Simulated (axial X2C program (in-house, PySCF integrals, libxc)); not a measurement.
# Spin–orbit effects down a group: molecules with At (ions), PBE0

All values come from calculations with an axial X2C code built on PySCF integrals, spin-free (one-electron X2C) or two-component (2c: spin–orbit coupling with atomic mean-field Coulomb and Gaunt terms, which also bring small scalar terms), in Dyall basis sets with cores contracted in-house; open shells are unrestricted.

Basis sets: At dyall-cv3z, H dyall-v3z, K dyall-cv3z, Li dyall-cv3z, Na dyall-cv3z.

| molecule | spin-free state | Re (Å) | ωe (cm⁻¹) | De (eV) | 2c state | Re 2c (Å) | ωe 2c (cm⁻¹) | De 2c (eV) |
| --- | --- | --- | --- | --- | --- | --- | --- | --- |
| HAt⁺ | M_S = 1/2, Λ = 1 | 1.717 | 2100.8 | 2.96 | Ω = 3/2 | 1.745 | 1969.4 | n/a |
| LiAt⁺ | M_S = 1/2, Λ = 1 | 2.784 | 293.1 | 0.77 | Ω = 3/2 | 2.811 | 284.8 | 0.84 |
| NaAt⁺ | M_S = 1/2, Λ = 1 | 3.148 | 136.8 | 0.50 | Ω = 3/2 | 3.169 | 135.1 | 0.57 |
| KAt⁺ | M_S = 1/2, Λ = 1 | 3.615 | 81.6 | 0.29 | Ω = 3/2 | 3.637 | 80.8 | 0.34 |

Question: Work out the shifts from the spin-free to the two-component result.

Answer: 

```json
{"molecule": "HAt⁺", "2c state": "Ω = 3/2", "ΔRe (Å)": "0.028", "Δωe (cm⁻¹)": "-131.4", "ΔDe (eV)": "n/a"}
{"molecule": "LiAt⁺", "2c state": "Ω = 3/2", "ΔRe (Å)": "0.027", "Δωe (cm⁻¹)": "-8.3", "ΔDe (eV)": "0.07"}
{"molecule": "NaAt⁺", "2c state": "Ω = 3/2", "ΔRe (Å)": "0.021", "Δωe (cm⁻¹)": "-1.7", "ΔDe (eV)": "0.07"}
{"molecule": "KAt⁺", "2c state": "Ω = 3/2", "ΔRe (Å)": "0.022", "Δωe (cm⁻¹)": "-0.8", "ΔDe (eV)": "0.05"}
```

Shifts of one unit in the last digit are rounding.

Fragments in 2c: At+ + H, At + Li+, At + Na+, At + K+. Each entry is the lowest single determinant of a limited PBE0 search at one distance. De goes to single-determinant-based atoms at the same level (for ions the charge split of lowest energy) and is withheld (n/a) where an atom does not fit its ground term or J level. Main or longest-lived isotopes. One determinant is a doubtful description, or other states lie close, for KAt⁺; these need not be ground states, and all values refer to the states named. The functionals have no current term, which raises determinants with orbital currents. Where the atoms have a lower orbital projection than the molecule, De at mean-field level may be about a tenth of an eV too small.

Time and hardware: 8 timed runs behind this (inputs of 2 atoms) took 3.7 to 12 s of wall time each (median 6.7 s), on one thread of Arm Neoverse V1. The hosts were shared, so the times are rough.
